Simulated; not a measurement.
Pu, 94 electrons, occupied as [Rn] 5f5 7s2 7p1 (not the ground configuration).

All-electron calculation, scalar-relativistic Kohn-Sham, r2SCAN, spin-polarised, spherical densities, finite nucleus; open shells are filled with parallel spins first (spin-orbit coupling, left out, can overturn this in heavy ions); meta-GGA in the generalised Kohn-Sham scheme; Fermi nuclear charge, rms radius 5.8948 fm. Program: a radial shooting solver on a logarithmic mesh with Libxc functionals.

Energy parts (eV):
total: -804169.29
kinetic: 953092.30
electron-nucleus: -2041897.28
Hartree: 297990.68
exchange-correlation: -13354.99

Orbitals (lengths in bohr, moments of r in powers of bohr):
| orbital | occ. | eigenvalue (eV) | <1/r> | <r> | <r^2> |
|---|---|---|---|---|---|
| 1s up | 1 | -122316.8 | 127.4 | 0.01322 | 0.0002464 |
| 1s down | 1 | -122316.8 | 127.4 | 0.01322 | 0.0002464 |
| 2s down | 1 | -23102.20 | 30.08 | 0.05548 | 0.003668 |
| 2s up | 1 | -23102.19 | 30.08 | 0.05548 | 0.003668 |
| 2p down | 3 | -19057.57 | 24.83 | 0.05200 | 0.003317 |
| 2p up | 3 | -19057.57 | 24.83 | 0.05200 | 0.003317 |
| 3s up | 1 | -5893.338 | 11.08 | 0.1431 | 0.02347 |
| 3s down | 1 | -5892.593 | 11.08 | 0.1431 | 0.02347 |
| 3p up | 3 | -4772.453 | 9.606 | 0.1478 | 0.02538 |
| 3p down | 3 | -4771.675 | 9.607 | 0.1478 | 0.02538 |
| 3d up | 5 | -3826.712 | 8.880 | 0.1347 | 0.02120 |
| 3d down | 5 | -3826.124 | 8.880 | 0.1347 | 0.02120 |
| 4s up | 1 | -1533.242 | 4.836 | 0.3092 | 0.1078 |
| 4s down | 1 | -1532.884 | 4.835 | 0.3093 | 0.1078 |
| 4p up | 3 | -1166.042 | 4.240 | 0.3336 | 0.1263 |
| 4p down | 3 | -1165.807 | 4.238 | 0.3337 | 0.1264 |
| 4d up | 5 | -804.8788 | 3.827 | 0.3460 | 0.1377 |
| 4d down | 5 | -804.5901 | 3.826 | 0.3460 | 0.1377 |
| 4f up | 7 | -426.9396 | 3.482 | 0.3406 | 0.1355 |
| 4f down | 7 | -426.3189 | 3.482 | 0.3405 | 0.1354 |
| 5s up | 1 | -349.2993 | 2.182 | 0.6422 | 0.4607 |
| 5s down | 1 | -347.1266 | 2.191 | 0.6401 | 0.4577 |
| 5p up | 3 | -235.3348 | 1.881 | 0.7228 | 0.5858 |
| 5p down | 3 | -232.2625 | 1.891 | 0.7199 | 0.5814 |
| 5d up | 5 | -116.4006 | 1.569 | 0.8435 | 0.8077 |
| 5d down | 5 | -112.5238 | 1.578 | 0.8405 | 0.8028 |
| 6s up | 1 | -57.0903 | 0.9435 | 1.401 | 2.193 |
| 6s down | 1 | -53.7228 | 0.9270 | 1.422 | 2.261 |
| 6p up | 3 | -28.9155 | 0.7535 | 1.718 | 3.318 |
| 6p down | 3 | -26.5853 | 0.7341 | 1.756 | 3.474 |
| 5f up | 5 | -9.0167 | 1.024 | 1.301 | 2.074 |
| 7s up | 1 | -6.0304 | 0.3239 | 3.863 | 16.85 |
| 7s down | 1 | -5.1934 | 0.3241 | 3.856 | 16.71 |
| 5f down | 0 | -5.1739 | 0.9956 | 1.364 | 2.344 |
| 7p up | 1 | -2.2750 | 0.2326 | 5.269 | 31.33 |
| 7p down | 0 | -1.2075 | 0.2432 | 5.060 | 28.71 |

The highest occupied level is 7p up at -2.275 eV. The configuration is held as typed, so some empty levels lie below it. The electron density at the nucleus is 8.023e+06 e/bohr^3 (large components only). Spin moment in Bohr magnetons: 6.

The calculation behind this took 0.4 s on one thread (processor not recorded).
